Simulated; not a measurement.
Two structures of CH$_{9}$F$_{2}$NSi$_{2}$, closed shell, reached by relaxing down either side of one saddle point (PBE0-D4/def2-TZVP). Energies are electronic, without zero-point energy. Basis: def2-TZVPP and def2-QZVPP; cores frozen in the correlated methods. Extrapolation: Hartree–Fock as exp(−7.88 √X), correlation as X^−2.97. First:

Si1  (-0.973, -0.101, -0.714)
Si2  (0.470, -1.863, -0.176)
F3  (-1.954, -0.620, -1.875)
F4  (-1.974, 0.232, 0.494)
C5  (-0.207, 1.459, -1.350)
H6  (1.538, 0.433, 2.112)
N7  (0.572, 0.495, 1.813)
H8  (0.193, -2.394, 1.185)
H9  (0.316, -2.990, -1.141)
H10  (1.882, -1.403, -0.242)
H11  (0.265, 1.268, -2.318)
H12  (0.550, 1.845, -0.669)
H13  (-0.978, 2.221, -1.496)
H14  (0.016, -0.044, 2.465)
H15  (0.283, 1.461, 1.913)
(Å)

Second:

Si1  (-1.237, 0.806, 0.281)
Si2  (1.448, -2.328, -0.399)
F3  (-1.375, -0.769, 0.086)
F4  (-2.734, 1.340, 0.133)
C5  (-0.223, 1.574, -1.047)
H6  (1.659, -1.159, 0.493)
N7  (-0.584, 1.045, 1.821)
H8  (0.500, -3.279, 0.228)
H9  (0.920, -1.865, -1.707)
H10  (2.752, -3.007, -0.619)
H11  (0.783, 1.150, -1.061)
H12  (-0.141, 2.653, -0.898)
H13  (-0.684, 1.407, -2.023)
H14  (-0.883, 0.500, 2.612)
H15  (-0.201, 1.932, 2.100)
(Å)

Task: Which bonds change from the first to the second?

Result: CH₆F₂Si₂ ([CH3][Si]([F])([F])[SiH3]) + NH₃ → CH₅F₂NSi ([CH3][Si]([NH2])([F])[F]) + SiH₄; bonds formed: Si1–N7, Si2–H6; bonds broken: Si1–Si2, H6–N7.

Task: Give the saddle point's structure and its height above each. (To be estimated.)

Result: The calculation gives: 40.78 kcal/mol above the first and 58.08 kcal/mol above the second (CCSD(T) at an estimated basis limit (MP2 extrapolated from triple and quadruple zeta, plus CCSD(T) − MP2 in triple zeta)).
```json
{"atom": "Si1", "x (Å)": "-1.0390", "y (Å)": "0.5580", "z (Å)": "0.0771"}
{"atom": "Si2", "x (Å)": "1.0802", "y (Å)": "-1.7104", "z (Å)": "-0.1867"}
{"atom": "F3", "x (Å)": "-2.0611", "y (Å)": "-0.6413", "z (Å)": "-0.0493"}
{"atom": "F4", "x (Å)": "-2.0182", "y (Å)": "1.7813", "z (Å)": "0.4422"}
{"atom": "C5", "x (Å)": "-0.0689", "y (Å)": "1.1683", "z (Å)": "-1.3573"}
{"atom": "H6", "x (Å)": "0.4845", "y (Å)": "-0.3198", "z (Å)": "1.3522"}
{"atom": "N7", "x (Å)": "-0.2390", "y (Å)": "0.4414", "z (Å)": "1.7360"}
{"atom": "H8", "x (Å)": "1.3093", "y (Å)": "-3.0210", "z (Å)": "0.5150"}
{"atom": "H9", "x (Å)": "0.3994", "y (Å)": "-2.1296", "z (Å)": "-1.4623"}
{"atom": "H10", "x (Å)": "2.4554", "y (Å)": "-1.3287", "z (Å)": "-0.6703"}
{"atom": "H11", "x (Å)": "0.0843", "y (Å)": "0.3729", "z (Å)": "-2.0867"}
{"atom": "H12", "x (Å)": "0.9191", "y (Å)": "1.4981", "z (Å)": "-1.0266"}
{"atom": "H13", "x (Å)": "-0.5874", "y (Å)": "2.0107", "z (Å)": "-1.8242"}
{"atom": "H14", "x (Å)": "-0.8533", "y (Å)": "0.0100", "z (Å)": "2.4248"}
{"atom": "H15", "x (Å)": "0.1347", "y (Å)": "1.3101", "z (Å)": "2.1159"}
```

The T1 diagnostic stays at or below 0.012. The start structure is not quite a true minimum (one mode of 43i cm⁻¹).

Labels in which every atom is bracketed show which atoms are joined, not bond orders.

For scale, one of the runs: CCSD(T)/def2-TZVPP, 334 basis functions, launched by `dft run in.yaml --threads 5 --pin off --events-out ev --progress --plain --max-ram 66560MiB --backend cuda --devices 0, --max-vram 37GiB`. Hardware: 5 CPU threads of an AMD EPYC 7R13 and a share of one NVIDIA H100, shared host. Wall time 25 s; peak host memory 0.85 GiB.
